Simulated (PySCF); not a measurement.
## Db⁸⁷⁺ (dubnium, charge +87): Hartree-Fock from Schrödinger to Dirac-Coulomb-Breit

Occupied: 1s1/2, 2s1/2, 2p1/2, 2p3/2, 3s1/2, 3p1/2, 3p3/2. Hartree-Fock calculated with PySCF 2.14 in an uncontracted even-tempered set (19 s from 17 bohr⁻², ratio 2.3; 17 p from 21 bohr⁻², ratio 2.3), Gaussian nucleus throughout. NR is non-relativistic, sf-X2C the spin-free one-electron X2C Hamiltonian, X2C adds the bare one-electron spin-orbit term, X2C-SNSO screens it by Boettger's factors, DC is four-component Dirac-Coulomb, and the Gaunt and Breit terms are added at first order (total energies over the DC spinors, levels after relaxing the spinors in that mean field). QED terms are absent. Levels marked empty are virtual spinors of this ion; the basis has s and p functions only, so 3d, which can lie below the n = 4 levels, is absent.

```csv
Hamiltonian,E (hartree)
NR,-25115.2726
sf-X2C,-29209.1211
X2C,-29430.3161
X2C-SNSO,-29420.1834
DC,-29448.4286
DC+Gaunt,-29391.9119
DC+Breit,-29397.0227
```

```csv
level (eV),NR,sf-X2C,X2C,X2C-SNSO,DC,DC+Gaunt,DC+Breit
1s1/2,-141051.8,-170349.9,-170162.5,-170171.2,-170506.9,-169661.2,-169720.0
2s1/2,-31674.0,-40333.9,-40277.8,-40280.3,-40342.9,-40232.3,-40242.5
2p1/2,-31059.5,-33503.3,-39508.8,-39338.9,-39405.8,-39228.9,-39242.3
2p3/2,-31059.5,-33503.3,-31645.0,-31677.3,-31713.9,-31616.0,-31630.0
3s1/2,-13114.0,-15780.4,-15764.2,-15764.9,-15780.6,-15752.4,-15755.9
3p1/2,-12844.7,-13826.2,-15424.0,-15380.3,-15398.4,-15354.3,-15358.8
3p3/2,-12844.7,-13826.2,-13308.8,-13317.9,-13326.8,-13301.1,-13305.8
4s1/2 (empty),-6990.8,-8075.0,-8070.7,-8070.9,-8076.6,-8065.5,-8067.1
4p1/2 (empty),-6882.5,-7328.7,-7936.4,-7920.0,-7926.9,-7910.1,-7912.1
4p3/2 (empty),-6882.5,-7328.7,-7128.8,-7132.3,-7135.4,-7125.5,-7127.6
```

**Question.** How large are the two-electron picture-change error of X2C and the Breit correction in the total energy?

**Answer.** X2C-1e lies 18.1125 hartree above Dirac-Coulomb; Gaunt adds 56.5167 and the full Breit term 51.4059 hartree.

```tsv
interval (eV)	X2C	X2C-SNSO	DC	DC+Gaunt	DC+Breit
2p3/2 − 2p1/2	7864	7662	7692	7613	7612
3p3/2 − 3p1/2	2115	2062	2072	2053	2053
4p3/2 − 4p1/2	807.6	787.7	791.5	784.6	784.6
```

Weight of the small component: 1s1/2 0.175, 2s1/2 0.0430, 2p1/2 0.0432, 2p3/2 0.0344, 3s1/2 0.0165, 3p1/2 0.0164, 3p3/2 0.0140, 4s1/2 0.00827, 4p1/2 0.00820, 4p3/2 0.00724.

Koopmans' value for the highest occupied level at DC+Breit: 13305.8 eV, against an ionisation energy of 13300 ± 250 eV (theoretical estimate listed by NIST; NIST Atomic Spectra Database, ionization energies); the former lacks relaxation, correlation, QED and recoil.

The whole ladder took 130 s of wall time on 1 thread of Intel(R) Xeon(R) 6975P-C (shared host), launched as `OMP_NUM_THREADS=1 python relrun2.py TASK.json OUT` (a driver that calls PySCF for each Hamiltonian).
